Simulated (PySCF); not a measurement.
Dipole moment (D) of eight silicon and germanium compounds: PBE beside PBE0, computed with PySCF for isolated molecules in the bases named; differences from unrounded values. The eight are the first of their class met in an unordered collection, after screening for sound electronic states; none was chosen by its value, except that the dipole had to exceed 0.05 D. Each molecule has one DFT geometry for both levels.

```
molecule                                           basis  PBE0
---------------------------------------------  ---------  ----
B(Me)2(OSiH3) (C2H9BOSi), SMILES CB(O[SiH3])C  def2-TZVP  0.68
C₄H₉FSi, SMILES C[C@H]1C[C@@]1(F)[SiH3]        def2-TZVP  1.77
C₂H₆GeN₂, SMILES [NH2][Ge@H]1[CH]=N[CH2]1      def2-TZVP  2.49
ClH5O2Si2, SMILES O[SiH](O)[SiH2]Cl            def2-TZVP  1.37
C2H9NSi2, SMILES [SiH3]N1C[SiH2]C1             def2-TZVP  0.98
CH6ClNSi3, SMILES Cl[Si@@H]1[SiH2][SiH2]N=C1   def2-TZVP  1.29
BFH₅NO₂Si, SMILES [SiH2](NB(O)O)F              def2-TZVP  3.78
C2H7ClSi, SMILES C[SiH](C)Cl                   def2-TZVP  2.16
```

Q: Estimate the PBE values and say how PBE differs from PBE0 over the set. (An estimate is asked for; the answer gives what the named calculation found.)

A: 
| molecule | PBE | difference |
|---|---|---|
| B(Me)2(OSiH3) (C2H9BOSi), SMILES CB(O[SiH3])C | 0.63 | -0.05 |
| C₄H₉FSi, SMILES C[C@H]1C[C@@]1(F)[SiH3] | 1.67 | -0.10 |
| C₂H₆GeN₂, SMILES [NH2][Ge@H]1[CH]=N[CH2]1 | 2.39 | -0.10 |
| ClH5O2Si2, SMILES O[SiH](O)[SiH2]Cl | 1.27 | -0.10 |
| C2H9NSi2, SMILES [SiH3]N1C[SiH2]C1 | 0.91 | -0.07 |
| CH6ClNSi3, SMILES Cl[Si@@H]1[SiH2][SiH2]N=C1 | 1.13 | -0.16 |
| BFH₅NO₂Si, SMILES [SiH2](NB(O)O)F | 3.66 | -0.12 |
| C2H7ClSi, SMILES C[SiH](C)Cl | 2.09 | -0.08 |
PBE lies below PBE0 in 8 and above it in 0 of the eight; the mean signed difference is -0.10 and the largest -0.16 D.
